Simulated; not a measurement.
Hs4+, 104 electrons, occupied as [Rn] 5f14 6d4. Calculated with a radial shooting solver on a logarithmic mesh with Libxc functionals: Dirac Kohn-Sham, LDA (Slater exchange, Perdew-Wang correlation), spin-unpolarised, spherical densities, finite nucleus; open shells fill j = l - 1/2 first; Fermi nuclear charge, rms radius 5.97 fm (estimated from 0.836 A^(1/3) + 0.57 fm).

Spin-orbit splittings of the eigenvalues, e(l+1/2) - e(l-1/2), with zeta = 2 splitting/(2l+1) and mean radii in bohr:

shell  occ.  splitting (eV)  zeta (eV)  <r> j=l-1/2  <r> j=l+1/2
2p        6            8822       5882      0.03388      0.04655
3p        6            2115       1410       0.1057       0.1283
3d       10           378.2      151.3       0.1095       0.1158
4p        6           593.6      395.8       0.2405       0.2824
4d       10           99.57      39.83       0.2743       0.2857
4f       14           28.84      8.239       0.2655       0.2709
5p        6           165.5      110.3       0.4976       0.5824
5d       10           23.87      9.549       0.6223       0.6491
5f       14           4.517      1.291       0.7915       0.8118
6p        6           31.16      20.77        1.107        1.340
6d        4           2.631      1.052        1.720        1.808

Timing: the calculation behind this took 0.19 s (wall time) on one thread (processor not recorded).
